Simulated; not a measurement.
## Nudged elastic band run: AsGaH5N

The input (input.yaml):

```yaml
crystal:
  periodic: [false, false, false]
  atoms:
    - { symbol: "N", position_ang: [-1.203521, 0.763866, -0.760411] }
    - { symbol: Ga, position_ang: [0.333586, 0.665019, 0.182728] }
    - { symbol: As, position_ang: [1.546527, -1.386866, 0.056093] }
    - { symbol: H, position_ang: [-1.614194, -0.017211, -1.274731] }
    - { symbol: H, position_ang: [-1.778023, 1.606775, -0.819897] }
    - { symbol: H, position_ang: [0.788678, 1.969498, 0.909816] }
    - { symbol: H, position_ang: [1.686808, -1.409087, 1.584348] }
    - { symbol: H, position_ang: [0.240138, -2.191985, 0.122053] }
basis:
  gaussian: { orbitals: def2-SVPD }
hamiltonian:
  xc: lda
neb:
  order_check: false
  images: 9
  f_tol: 0.05
  max_iterations: 60
  final_atoms:
    - { symbol: "N", position_ang: [-1.1999154, 0.76171417, -0.75906198] }
    - { symbol: Ga, position_ang: [0.16653935, 0.6301013, 0.4139471] }
    - { symbol: As, position_ang: [0.76135846, -1.56464576, 1.14070513] }
    - { symbol: H, position_ang: [-1.67373188, -0.04036734, -1.17864739] }
    - { symbol: H, position_ang: [-1.57470545, 1.64959273, -1.09846511] }
    - { symbol: H, position_ang: [0.77370148, 1.97086102, 0.93563852] }
    - { symbol: H, position_ang: [2.23396969, -1.28099777, 0.81268543] }
    - { symbol: H, position_ang: [0.51278274, -2.12624934, -0.2668027] }
  initial_path:
    images:
      - { positions_ang: [[-1.203521, 0.763866, -0.760411], [0.333586, 0.665019, 0.182728], [1.546527, -1.386866, 0.056093], [-1.614194, -0.017211, -1.274731], [-1.778023, 1.606775, -0.819897], [0.788678, 1.969498, 0.909816], [1.686808, -1.409087, 1.584348], [0.240138, -2.191985, 0.122053]] }
      - { positions_ang: [[-1.17771499, 0.77659489, -0.78521319], [0.29653841, 0.63301671, 0.23303479], [1.47683365, -1.44314558, 0.16142103], [-1.56156523, 0.01863085, -1.33961865], [-1.74370641, 1.62091823, -0.86162778], [0.69169823, 1.93704538, 0.99407299], [1.85898458, -1.34130884, 1.32184806], [0.15893077, -2.20174265, 0.27608177]] }
      - { positions_ang: [[-1.15190899, 0.78932379, -0.81001539], [0.25949081, 0.60101443, 0.28334157], [1.40714031, -1.49942515, 0.26674906], [-1.50893646, 0.05447269, -1.40450631], [-1.70938983, 1.63506146, -0.90335856], [0.59471846, 1.90459276, 1.07832997], [2.03116116, -1.27353068, 1.05934811], [0.07772354, -2.21150029, 0.43011053]] }
      - { positions_ang: [[-1.12610298, 0.80205268, -0.83481758], [0.22244322, 0.56901214, 0.33364836], [1.33744696, -1.55570473, 0.3720771], [-1.45630769, 0.09031454, -1.46939396], [-1.67507324, 1.64920468, -0.94508934], [0.49773869, 1.87214014, 1.16258696], [2.20333774, -1.20575251, 0.79684817], [-0.00348369, -2.22125794, 0.5841393]] }
      - { positions_ang: [[-1.10029697, 0.81478158, -0.85961978], [0.18539563, 0.53700985, 0.38395514], [1.26775361, -1.6119843, 0.47740513], [-1.40367892, 0.12615638, -1.53428162], [-1.64075666, 1.66334791, -0.98682012], [0.40075891, 1.83968752, 1.24684395], [2.37551431, -1.13797435, 0.53434822], [-0.08469091, -2.23101559, 0.73816807]] }
      - { positions_ang: [[-1.07449096, 0.82751047, -0.88442197], [0.14834803, 0.50500757, 0.43426193], [1.19806026, -1.66826388, 0.58273316], [-1.35105015, 0.16199823, -1.59916927], [-1.60644007, 1.67749114, -1.0285509], [0.30377914, 1.8072349, 1.33110094], [2.54769089, -1.07019619, 0.27184828], [-0.16589814, -2.24077323, 0.89219684]] }
      - { positions_ang: [[-1.09957585, 0.81435121, -0.85934997], [0.1519863, 0.53002631, 0.43019896], [1.1107199, -1.64754025, 0.69432755], [-1.4155865, 0.12152511, -1.51506489], [-1.60009315, 1.67191146, -1.04253374], [0.39776361, 1.83996012, 1.25200845], [2.48494665, -1.11235651, 0.38001571], [-0.03016197, -2.21786845, 0.66039693]] }
      - { positions_ang: [[-1.12466074, 0.80119195, -0.83427797], [0.15562456, 0.55504506, 0.426136], [1.02337954, -1.62681663, 0.80592195], [-1.48012284, 0.081052, -1.43096052], [-1.59374622, 1.66633177, -1.05651659], [0.49174808, 1.87268534, 1.17291597], [2.42220241, -1.15451682, 0.48818314], [0.10557421, -2.19496367, 0.42859702]] }
      - { positions_ang: [[-1.14974562, 0.78803269, -0.80920598], [0.15926282, 0.58006381, 0.42207303], [0.93603918, -1.60609301, 0.91751634], [-1.54465919, 0.04057889, -1.34685614], [-1.5873993, 1.66075209, -1.07049943], [0.58573255, 1.90541057, 1.09382349], [2.35945817, -1.19667714, 0.59635057], [0.24131039, -2.1720589, 0.19679712]] }
      - { positions_ang: [[-1.17483051, 0.77487343, -0.78413398], [0.16290108, 0.60508255, 0.41801006], [0.84869882, -1.58536938, 1.02911073], [-1.60919553, 0.00010577, -1.26275177], [-1.58105237, 1.65517241, -1.08448227], [0.67971701, 1.93813579, 1.01473101], [2.29671393, -1.23883745, 0.704518], [0.37704656, -2.14915412, -0.03500279]] }
      - { positions_ang: [[-1.1999154, 0.76171417, -0.75906198], [0.16653935, 0.6301013, 0.4139471], [0.76135846, -1.56464576, 1.14070513], [-1.67373188, -0.04036734, -1.17864739], [-1.57470545, 1.64959273, -1.09846511], [0.77370148, 1.97086102, 0.93563852], [2.23396969, -1.28099777, 0.81268543], [0.51278274, -2.12624934, -0.2668027]] }
```

Launched with:

```bash
$ dft run input.yaml --threads 2 --pin off --max-ram 3072MiB --backend cpu --events-out ev --progress --plain --runs-dir out
```

Output, in part (warnings, iteration lines, the closing report on the highest movable image, with atoms numbered from 0):

```
NEB end point (image 0): max|allowed force component| = 7.606e-3 eV/Å (the criterion of neb.relax_end_points is 1.000e-2)
NEB end point (image 10): max|allowed force component| = 7.439e-3 eV/Å (the criterion of neb.relax_end_points is 1.000e-2)
NEB iter   1: max|band force component| = 2.569e1 eV/Å  barrier→ = 6.5960 eV  barrier← = 6.5960 eV  Δτ_max = 0.2000 Å  (324 SCF iters)
NEB iter   2: max|band force component| = 7.148e0 eV/Å  barrier→ = 2.2235 eV  barrier← = 2.2236 eV  Δτ_max = 0.2000 Å  (312 SCF iters)
NEB iter   3: max|band force component| = 3.393e0 eV/Å  barrier→ = 1.6538 eV  barrier← = 1.6539 eV  Δτ_max = 0.2000 Å  (307 SCF iters)
NEB iter   4: max|band force component| = 1.420e0 eV/Å  barrier→ = 1.2273 eV  barrier← = 1.2274 eV  Δτ_max = 0.1982 Å  (305 SCF iters)
NEB iter   5: max|band force component| = 7.708e-1 eV/Å  barrier→ = 1.0253 eV  barrier← = 1.0254 eV  Δτ_max = 0.1998 Å  (283 SCF iters)
NEB iter   6: max|band force component| = 6.802e-1 eV/Å  barrier→ = 0.8627 eV  barrier← = 0.8627 eV  Δτ_max = 0.1993 Å  (276 SCF iters)
NEB iter   7: max|band force component| = 5.560e-1 eV/Å  barrier→ = 0.8149 eV  barrier← = 0.8149 eV  Δτ_max = 0.1999 Å  (283 SCF iters)
NEB iter   8: max|band force component| = 5.625e-1 eV/Å  barrier→ = 0.8013 eV  barrier← = 0.8014 eV  Δτ_max = 0.1004 Å  (290 SCF iters)
NEB iter   9: max|band force component| = 6.598e-1 eV/Å  barrier→ = 0.8167 eV  barrier← = 0.8167 eV  CI = image 6  Δτ_max = 0.1991 Å  (266 SCF iters)
NEB iter  10: max|band force component| = 3.603e-1 eV/Å  barrier→ = 0.8755 eV  barrier← = 0.8756 eV  CI = image 6  Δτ_max = 0.1783 Å  (297 SCF iters)
NEB iter  11: max|band force component| = 3.005e-1 eV/Å  barrier→ = 0.8839 eV  barrier← = 0.8839 eV  CI = image 6  Δτ_max = 0.1966 Å  (278 SCF iters)
NEB iter  12: max|band force component| = 2.700e-1 eV/Å  barrier→ = 0.8804 eV  barrier← = 0.8804 eV  CI = image 6  Δτ_max = 0.0963 Å  (274 SCF iters)
NEB iter  13: max|band force component| = 2.023e-1 eV/Å  barrier→ = 0.8797 eV  barrier← = 0.8797 eV  CI = image 6  Δτ_max = 0.0409 Å  (269 SCF iters)
NEB iter  14: max|band force component| = 1.789e-1 eV/Å  barrier→ = 0.8786 eV  barrier← = 0.8786 eV  CI = image 6  Δτ_max = 0.0316 Å  (270 SCF iters)
NEB iter  15: max|band force component| = 4.892e-2 eV/Å  barrier→ = 0.8785 eV  barrier← = 0.8785 eV  CI = image 6  Δτ_max = 0.0000 Å  (542 SCF iters)
Total energy: -114590.53462678 eV, -4211.1244752801 hartree
Atom 0 at    -1.318391     0.884949    -0.797254 Å, force    -0.012287    -0.001670    -0.010427 eV/Å
Atom 1 at     0.132954     0.764680     0.258467 Å, force     0.006720     0.000532     0.004973 eV/Å
Atom 2 at     1.058905    -1.298724     0.518816 Å, force    -0.009017    -0.016225    -0.009088 eV/Å
Atom 3 at    -1.751952     0.098258    -1.281296 Å, force     0.003466     0.002763     0.002063 eV/Å
Atom 4 at    -1.798892     1.767222    -0.977010 Å, force     0.007456    -0.001482     0.006821 eV/Å
Atom 5 at     0.787637     1.955364     0.994574 Å, force    -0.004392    -0.000817    -0.003636 eV/Å
Atom 6 at     2.265090    -1.567766     1.364639 Å, force     0.002690    -0.000067     0.001313 eV/Å
Atom 7 at     0.624649    -2.603974    -0.080937 Å, force     0.005364     0.016965     0.007982 eV/Å
Dipole moment:    -0.182235     0.041459    -0.128133 e Å
```

The forces met the threshold. A vibrational analysis at the climbing image gives one clearly imaginary mode, 535i cm⁻¹: a first-order saddle point.

Final band (atoms are numbered from 1 in the order of the input):

| image | path coordinate (Å) | energy (eV) | height of As3 over the plane of its neighbours (Å) |
| --- | --- | --- | --- |
| 0 | 0.00 | 0.00 | 0.97 |
| 1 | 0.25 | 0.00 | 0.96 |
| 2 | 0.50 | 0.04 | 0.89 |
| 3 | 0.75 | 0.14 | 0.77 |
| 4 | 1.00 | 0.38 | 0.56 |
| 5 | 1.25 | 0.71 | 0.29 |
| 6 | 1.51 | 0.88 | 0.00 |
| 7 | 1.88 | 0.55 | -0.42 |
| 8 | 2.25 | 0.14 | -0.76 |
| 9 | 2.62 | 0.01 | -0.93 |
| 10 | 2.98 | 0.00 | -0.97 |

Time of the run: 2.5 min on 2 threads of AMD EPYC 9R14 (Zen 4) (shared host), peak memory 0.21 GiB.
